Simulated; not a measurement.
Calculated with an electronic-structure code (gas phase, PBE0-D4/def2-TZVP geometries, no zero-point term in ΔE). CBS: MP2 limit from def2 TZ/QZ plus the TZ coupled-cluster correction, frozen cores. DFT in def2-TZVPP. B3LYP here is the variant with VWN-RPA as its local correlation; programs differ in this. HSE06 is defined as in plane-wave codes. For Ga, Li outer-core shells are correlated without core-valence functions, which leaves a few kJ/mol of doubt a bond. Scalar relativity is left out up to krypton. One conformer a species, not always the lowest.

`[F][Ga-]1([Cl])[O]C=CC=[O+]1` + `[Li][OH]` → `[Li-]1[O]C=CC=[O+]1` + `[OH][Ga]([F])[Cl]`  (substitution at a C–O bond)

`[F][Ga-]1([Cl])[O]C=CC=[O+]1`:

Cartesian coordinates in Å:
```
F 0.496 2.930 0.265
Ga -0.433 1.531 0.744
Cl -2.002 1.729 2.163
O -1.040 0.676 -0.845
C -0.586 -0.438 -1.243
C 0.377 -1.221 -0.621
C 1.000 -0.871 0.570
O 0.800 0.175 1.258
H -1.019 -0.802 -2.181
H 0.659 -2.154 -1.090
H 1.747 -1.556 0.981
```

`[Li][OH]`:

Z-matrix (Å, degrees):
```
O
Li 1 1.571
H 1 0.948 2 180.0
```

`[Li-]1[O]C=CC=[O+]1`:

Cartesian coordinates in Å:
```
Li -0.962 0.415 1.892
O 0.796 0.327 1.613
C 1.162 0.073 0.439
C 0.343 -0.148 -0.674
C -1.056 -0.118 -0.647
O -1.792 0.104 0.346
H 2.248 0.016 0.258
H 0.824 -0.357 -1.621
H -1.562 -0.312 -1.607
```

`[OH][Ga]([F])[Cl]`:

Z-matrix (Å, degrees):
```
Ga
O 1 1.761
Cl 1 2.115 2 124.1
F 1 1.733 2 117.4 3 180.0
H 2 0.961 1 113.2 3 0.0
```

| level | ΔE (kcal/mol) | difference from CCSD(T)/CBS |
| --- | --- | --- |
| revPBE-D4 | -12.6 | -3.7 |
| r2SCANh-D4 | -10.4 | -1.5 |
| HSE06-D4 | -11.6 | -2.7 |
| CAM-B3LYP-D4 | -9.8 | -0.9 |
| ωB97X-V | -10.3 | -1.4 |
| B2PLYP | -11.8 | -2.9 |
| r2SCAN | -11.3 | -2.4 |
| B3LYP | -13.7 | -4.8 |
| r2SCANh | -11.0 | -2.1 |
| HSE06 | -13.3 | -4.4 |
| BHLYP | -11.7 | -2.8 |
| LC-ωPBE | -11.4 | -2.5 |
| HF/def2-TZVPP | -11.2 | -2.3 |
| CCSD/def2-TZVPP | -9.7 | -0.8 |
| MP2/def2-QZVPP | -9.4 | -0.5 |
| SCS-MP2/def2-QZVPP | -10.0 | -1.1 |
| CCSD(T)/CBS | -8.9 | 0 |

Largest T1 diagnostic among the species: 0.018.

From PBE to PBE0 (25 % exact exchange), in def2-TZVPP and without D4, ΔE moves by +1.5 kcal/mol. The D4 term adds +3.0 kcal/mol with B3LYP and +1.7 kcal/mol with PBE0; it sums over pairs of atoms, weighted by their polarisabilities, and B3LYP, whose exchange is more repulsive, gets the larger term. At CCSD(T), def2-SVP lies −3.9 kcal/mol from the extrapolated value and def2-TZVPP −0.5 kcal/mol.

CCSD(T)/CBS has its own doubt, a few kJ/mol and more with outer-core shells, so smaller differences from it don't rank the levels.

Wall times of runs on species here (3 to 11 atoms): revPBE-D4/def2-TZVPP single point (4 runs), 0.56 to 10 s each on 2 threads, plus one NVIDIA H100 GPU for one of the runs; CAM-B3LYP-D4/def2-TZVPP single point (4 runs), 0.8 to 12 s each on 2 threads, plus one NVIDIA H100 GPU for one of the runs; wB97X-V/def2-TZVPP single point (4 runs), 1.3 to 14 s each on 2 threads, plus one NVIDIA H100 GPU for one of the runs; PBE0-D4/def2-TZVP vibrational analysis (4 runs), 5.5 s to 4.3 min each on 2 threads, plus one NVIDIA H100 GPU for one of the runs. The processor was AMD EPYC 7R13 (where recorded). Some hosts and some GPUs were shared, and the program was a development build.
